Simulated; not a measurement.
Isolated molecules relaxed with PBE0-D4/def2-TZVP; ΔE leaves out vibrations. CBS: MP2 limit from def2 TZ/QZ plus the TZ coupled-cluster correction, frozen cores. This one scheme is used for every species. Functionals use def2-TZVPP. B3LYP here is the variant with VWN-RPA as its local correlation; programs differ in this. def2 core potentials past Kr. For Sb outer-core shells are correlated without core-valence functions, which leaves a few kJ/mol of doubt a bond. Each species was taken in one conformer, which may not be the lowest.

`C[CH2][SbH][OH]` → `[OH][SbH2]` + ethylene  (β-hydride elimination)

| level | ΔE (kcal/mol) | difference from CCSD(T)/CBS |
| --- | --- | --- |
| PBE-D4 | 32.8 | 0.5 |
| PBE0-D4 | 34.6 | 2.3 |
| ωB97X-V | 33.0 | 0.7 |
| ωB97M-V | 31.3 | -1.0 |
| B2PLYP | 28.9 | -3.4 |
| r2SCAN | 32.2 | -0.1 |
| PBE0 | 32.6 | 0.3 |
| B3LYP | 25.6 | -6.7 |
| MP2/def2-TZVPP | 35.0 | 2.7 |
| SCS-MP2/def2-TZVPP | 31.5 | -0.8 |
| CCSD/def2-TZVPP | 30.3 | -2.0 |
| CCSD(T)/def2-TZVPP | 30.9 | -1.4 |
| HF/def2-QZVPP | 22.6 | -9.7 |
| MP2/def2-QZVPP | 35.7 | 3.4 |
| MP2/CBS(def2) | 36.3 | 4.0 |
| CCSD/CBS(def2) | 31.7 | -0.6 |
| CCSD(T)/CBS | 32.3 | 0 |

Largest T1 diagnostic among the species: 0.014.

The D4 term adds +3.7 kcal/mol with B3LYP and +2.0 kcal/mol with PBE0; it sums over pairs of atoms, weighted by their polarisabilities, and B3LYP, whose exchange is more repulsive, gets the larger term. From PBE to PBE0 (25 % exact exchange), in def2-TZVPP and without D4, ΔE moves by +2.1 kcal/mol. In def2-TZVPP, CCSD(T) changes the Hartree–Fock value by +8.2 kcal/mol (the triples alone add +0.6 kcal/mol) and MP2 changes it by +12.3 kcal/mol.

CCSD(T)/CBS has its own doubt, a few kJ/mol and more with outer-core shells, so smaller differences from it don't rank the levels.

Wall-clock times of runs on species here (5 to 11 atoms): PBE0-D4/def2-TZVPP single point (3 runs), 0.5 to 2.9 s each on 2 to 4 threads; wB97X-V/def2-TZVPP single point (3 runs), 1.5 to 8 s each on 2 to 4 threads; PBE0-D4/def2-TZVP relaxation (3 runs), 2.9 to 32 s each on 2 to 4 threads; PBE0-D4/def2-TZVP vibrational analysis (2 runs), 12 to 27 s each on 2 threads. They ran on AMD EPYC 7R13 or Arm Neoverse V1. The hosts were shared, so the times are rough. The program was a development build.
